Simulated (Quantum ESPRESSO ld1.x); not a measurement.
All-electron atom: Am80+ in [Ne] 3s2 3p3 (the NIST ground configuration). Method: scalar-relativistic Kohn-Sham, LDA (Slater exchange, VWN5 correlation), spin-polarised, spherical densities, point nucleus; open shells are filled with parallel spins first; computed with ld1.x of Quantum ESPRESSO 7.5.

Unscreened Slater integrals over Kohn-Sham orbitals (eV). They are taken over the spin-up orbitals.

\begin{tabular}{lr}
integral & value \\ \hline
F0(3p,3p) & 182.45 \\
F2(3p,3p) & 90.487 \\
F0(3p,3s) & 183.42 \\
G1(3p,3s) & 119.12 \\
F0(3p,2p) & 241.72 \\
F2(3p,2p) & 63.140 \\
G0(3p,2p) & 25.736 \\
G2(3p,2p) & 28.508 \\
F0(3p,2s) & 237.49 \\
G1(3p,2s) & 20.616 \\
F0(3s,3s) & 184.89 \\
F0(3s,2p) & 240.82 \\
G1(3s,2p) & 26.064 \\
F0(3s,2s) & 238.50 \\
G0(3s,2s) & 21.286 \\
F0(2p,2p) & 489.53 \\
F2(2p,2p) & 229.75 \\
F0(2p,2s) & 468.48 \\
G1(2p,2s) & 273.75 \\
F0(2s,2s) & 456.70 \\
\end{tabular}

Derived for the open shells (J is the average intra-shell exchange parameter used in DFT+U). 3p: J = F2/5 = 18.10 eV.

Time and hardware: the run behind this took 0.7 s of wall time on one thread (processor not recorded).
